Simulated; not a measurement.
Values are calculated unless marked as measured or tabulated.
N, configuration 1s1.5 2s2 2p3 3s0.5 (fractional occupations, a model configuration). Code: a radial shooting solver on a logarithmic mesh with Libxc functionals. Model: scalar-relativistic Kohn-Sham, PBE, spin-polarised, spherical densities, finite nucleus; open shells are filled with parallel spins first; Fermi nuclear charge, rms radius 2.5582 fm.

Local quantities along the radius. ELF = 1/(1 + alpha^2) is the electron localisation function; alpha = (tau - tau_W)/tau_unif compares the Pauli kinetic energy density with that of the uniform gas (summed over spins); s = |grad rho|/(2 (3 pi^2)^(1/3) rho^(4/3)) is the reduced gradient; 4 pi r^2 rho is in e/bohr; r v_xc is r times the local exchange-correlation potential of spin up (hartree bohr). tau is taken from the large components.

r (bohr)	ELF	alpha	s	4 pi r^2 rho	r v_xc
0.00926	1.000	0.004781	0.4398	0.1579	-0.08415
0.01187	1.000	0.005012	0.4433	0.2498	-0.09848
0.01533	1.000	0.005346	0.4490	0.3967	-0.1170
0.01964	1.000	0.005800	0.4569	0.6127	-0.1392
0.02537	1.000	0.006472	0.4682	0.9426	-0.1674
0.03252	1.000	0.007431	0.4831	1.399	-0.2003
0.042	1.000	0.008942	0.5038	2.043	-0.2405
0.05382	1.000	0.01129	0.5311	2.841	-0.2853
0.06953	1.000	0.01543	0.5696	3.803	-0.3366
0.0891	0.999	0.02285	0.6211	4.752	-0.3886
0.1151	0.999	0.03862	0.6957	5.527	-0.4404
0.1475	0.995	0.07425	0.7979	5.812	-0.4821
0.1905	0.971	0.1742	0.9448	5.419	-0.5085
0.2441	0.818	0.4711	1.121	4.435	-0.5139
0.3154	0.348	1.370	1.223	3.242	-0.5049
0.4041	0.131	2.572	0.9300	2.538	-0.4742
0.522	0.224	1.864	0.4073	2.670	-0.5598
0.669	0.614	0.7922	0.3127	3.379	-0.7009
0.8641	0.843	0.4317	0.4549	3.924	-0.8105
1.107	0.890	0.3521	0.6585	3.648	-0.8596
1.43	0.871	0.3856	0.9499	2.587	-0.8313
1.848	0.747	0.5815	1.410	1.363	-0.7169
2.368	0.348	1.369	2.091	0.5530	-0.5801
3.059	0.048	4.448	2.523	0.1942	-0.5093
3.919	0.068	3.714	1.517	0.1078	-0.3850
5.063	0.758	0.5644	1.185	0.09592	-0.5218
6.488	0.996	0.06213	1.888	0.07223	-0.4693
8.381	1.000	0.005717	3.134	0.03586	-0.3989
10.74	1.000	0.0004230	5.669	0.01169	-0.3705
13.87	1.000	0.00001906	12.88	0.001999	-0.2734
17.78	1.000	5.717e-07	35.89	0.0001669	-0.1372

On this mesh the ELF has minima near r = 0.40, 3.4 bohr, which separate the shells, and maxima near 1.1 (0.89).

Timing: the calculation behind this took 0.14 s on one thread of Arm Neoverse V2. The host was shared with other jobs.
